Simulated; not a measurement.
Born–Oppenheimer molecular dynamics of CH$_{8}$O$_{2}$Si$_{2}$ (13 atoms, charge 0, multiplicity 1). It starts at the highest image of a converged band. Of that band: Neighbouring images differ by up to 2.1 eV, so the band resolves the path poorly. A vibrational analysis at the climbing image gives one clearly imaginary mode, 157i cm⁻¹: a first-order saddle point.

All numbers below come from an electronic-structure code, RKS PBE-D4/def2-SVP.

* ensemble: NVE (velocity Verlet)
* time step: 0.5 fs
* steps asked: 200
* starting velocities drawn for: 300 K
* seed: 6725

First frame:

```xyz
13
Properties=species:S:1:pos:R:3
O -2.493 0.959 0.510
C -1.022 -0.085 -0.072
Si 0.603 0.629 0.259
O 1.409 1.978 -0.389
Si 1.267 -1.579 -0.330
H -2.073 1.478 1.229
H -1.387 -0.193 -1.115
H -2.833 0.169 0.979
H 0.797 0.852 1.733
H 1.414 1.994 -1.364
H 0.403 -2.166 -1.415
H 1.256 -2.494 0.866
H 2.680 -1.576 -0.876
```

(1) How far do the bonds stretch over the last three quarters of this one trajectory? (Pairs bonded in most of those frames.)

## Answers

(1) 
```tsv
bond	mean (Å)	spread (Å)	shortest	longest
O1–H6	0.978	0.017	0.95	1.01
O1–H8	0.983	0.007	0.97	1.00
C2–Si3	1.754	0.029	1.68	1.79
C2–H7	1.113	0.015	1.08	1.14
Si3–O4	1.680	0.028	1.62	1.72
Si3–Si5	2.500	0.100	2.35	2.78
Si3–H9	1.498	0.021	1.47	1.54
O4–H10	0.978	0.021	0.95	1.01
Si5–H11	1.505	0.005	1.50	1.51
Si5–H12	1.507	0.012	1.49	1.53
Si5–H13	1.523	0.041	1.46	1.59
```

Mean temperature of the second half: 553 K. The conserved energy stayed within 0.16 meV per atom of its start (net change 0.087 meV per atom), so the integration is sound. The kinetic energy rose, since the run started high on the potential surface and went downhill. It ends in pieces (CH6OSi2 + H2O), so much of that is their flight and rotation, not heat. A run of 0.1 ps of so small a system gives no equilibrium averages. The orbitals stay closed-shell, which can raise the energy where a bond breaks towards radicals; this wasn't checked here.

Time of the run: 6.8 min on 2 threads of AMD EPYC 7R43 64-Core Processor (Zen 3), with other jobs on the host, peak memory 0.17 GiB.
